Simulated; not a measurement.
Mt, 109 electrons, occupied as [Hg] 5f14 6p5 6d7 7s2 7d1 (a chosen configuration; the ground configuration is not known).

Method: Dirac Kohn-Sham, LDA (Slater exchange, Perdew-Zunger correlation), spin-unpolarised, spherical densities, finite nucleus; open shells fill j = l - 1/2 first; Fermi nuclear charge, rms radius 6.02 fm (estimated from 0.836 A^(1/3) + 0.57 fm); computed with a radial shooting solver on a logarithmic mesh with Libxc functionals.

Energy parts (eV):
part                       energy
total                 -1195330.19
kinetic                1655340.80
electron-nucleus      -3262980.13
Hartree                 429816.04
exchange-correlation    -17506.90

Orbitals (lengths in bohr, moments of r in powers of bohr; r(max) is where P^2 peaks):
orbital,occ.,eigenvalue (eV),<r^2>,<1/r>,r(max),small-component weight
1s1/2,2,-177665.8,0.0001554,173.4,0.005683,1.92e-01
2s1/2,2,-35622.23,0.002217,46.01,0.03654,4.70e-02
2p1/2,2,-34678.72,0.001443,46.49,0.02425,4.76e-02
2p3/2,4,-25392.80,0.002592,27.82,0.03573,3.67e-02
3s1/2,2,-9469.756,0.01458,16.24,0.1048,1.65e-02
3p1/2,2,-9008.357,0.01277,16.27,0.09548,1.66e-02
3p3/2,4,-6777.934,0.01874,11.29,0.1178,1.33e-02
3d3/2,4,-6047.999,0.01375,11.20,0.08922,1.32e-02
3d5/2,6,-5653.302,0.01528,10.41,0.09477,1.25e-02
4s1/2,2,-2661.540,0.06574,6.930,0.2320,6.37e-03
4p1/2,2,-2437.509,0.06392,6.853,0.2262,6.30e-03
4p3/2,4,-1809.099,0.08835,5.153,0.2674,5.03e-03
4d3/2,4,-1457.499,0.08428,4.988,0.2534,4.81e-03
4d5/2,6,-1353.012,0.09133,4.708,0.2642,4.54e-03
4f5/2,6,-890.3139,0.07908,4.491,0.2167,4.20e-03
4f7/2,8,-859.9281,0.08220,4.387,0.2213,4.08e-03
5s1/2,2,-673.2151,0.2570,3.197,0.4638,2.37e-03
5p1/2,2,-574.5760,0.2679,3.094,0.4688,2.27e-03
5p3/2,4,-398.0455,0.3688,2.431,0.5476,1.76e-03
5d3/2,4,-253.8232,0.4230,2.224,0.5689,1.52e-03
5d5/2,6,-228.4571,0.4603,2.107,0.5918,1.41e-03
6s1/2,2,-120.1244,1.114,1.391,0.9337,6.64e-04
6p1/2,2,-86.1842,1.296,1.278,0.9861,5.73e-04
5f5/2,6,-61.0775,0.6869,1.704,0.6493,9.72e-04
5f7/2,8,-56.1307,0.7227,1.659,0.6627,9.31e-04
6p3/2,3,-52.0573,1.942,0.9951,1.185,3.87e-04
6d3/2,4,-14.5465,3.653,0.7275,1.457,2.08e-04
7s1/2,2,-13.7865,7.098,0.5089,2.198,1.03e-04
6d5/2,3,-12.0035,4.236,0.6739,1.547,1.79e-04
7p1/2,0,-7.1209,10.88,0.4105,2.596,6.57e-05
7p3/2,0,-4.1540,19.00,0.3083,3.330,3.73e-05
7d3/2,1,-0.7245,114.4,0.1206,8.684,4.22e-06
7d5/2,0,-0.6911,121.9,0.1157,9.031,3.95e-06

The highest occupied level is 7d3/2 at -0.724 eV. The configuration is held as typed, so some empty levels lie below it. Summed over all electrons, <r^2> = 186.3 bohr^2, which gives a Langevin (diamagnetic) susceptibility term of -148 x 10^-6 cm^3/mol. The electron density at the nucleus is 2.662e+07 e/bohr^3. The density falls to 0.001 e/bohr^3 at r = 4.31 bohr.

Run time: the calculation behind this needed 0.3 s on one thread (processor not recorded).
